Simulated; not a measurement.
`C[SiH2]C#N` + `CCO` → `CCOC#N` + `C[SiH3]`  (substitution at a C–Si bond)

Isolated molecules relaxed with PBE0-D4/def2-TZVP; ΔE leaves out vibrations. CCSD(T)/CBS is the MP2 limit (def2-TZVPP, def2-QZVPP) plus CCSD(T) − MP2 in def2-TZVPP, frozen cores. This one scheme is used for every species. DFT in def2-TZVPP. B3LYP here is the variant with VWN-RPA as its local correlation; programs differ in this. One conformer a species, not always the lowest.

```json
{"level": "BLYP-D4", "ΔE (eV)": "1.00"}
{"level": "B3LYP-D4", "ΔE (eV)": "1.04"}
{"level": "r2SCAN0-D4", "ΔE (eV)": "1.04"}
{"level": "B2PLYP", "ΔE (eV)": "1.10"}
{"level": "revPBE", "ΔE (eV)": "1.00"}
{"level": "BHLYP", "ΔE (eV)": "1.09"}
{"level": "LC-ωPBE", "ΔE (eV)": "1.06"}
{"level": "HF/CBS(def2)", "ΔE (eV)": "1.12"}
```

What does CCSD(T)/CBS give? (An estimate is asked.)

Computed: +1.20 eV. The listed levels differ from it by -0.20, -0.16, -0.16, -0.10, -0.20, -0.11, -0.14, -0.08 eV.

Largest T1 diagnostic among the species: 0.013.

From BLYP to BHLYP (50 % exact exchange), in def2-TZVPP and without D4, ΔE moves by +0.08 eV. Leaving LDA and LC-ωPBE aside and taking each functional with its dispersion term where it has one, the values, not all of them listed here, spread over 0.16 eV, from revPBE-D4 to ωB97M-V. LDA lies −0.12 eV from PBE without D4. At CCSD(T), def2-SVP lies −0.24 eV from the extrapolated value and def2-TZVPP −0.05 eV.

CCSD(T)/CBS has its own doubt, a few kJ/mol and more with outer-core shells, so smaller differences from it don't rank the levels.

Wall times of runs on species here (8 to 10 atoms): LC-wPBE/def2-TZVPP single point (2 runs), 0.75 to 1.2 s each; PBE0-D4/def2-TZVPP single point (4 runs), 0.7 to 2.2 s each; wB97M-V/def2-TZVPP single point (4 runs), 2.7 to 8.5 s each; PBE0-D4/def2-TZVP vibrational analysis (4 runs), 18 to 89 s each. They ran on 2 to 4 threads of various AMD EPYC and Arm Neoverse processors (where recorded). Some hosts were shared with other jobs. The program was a development build.
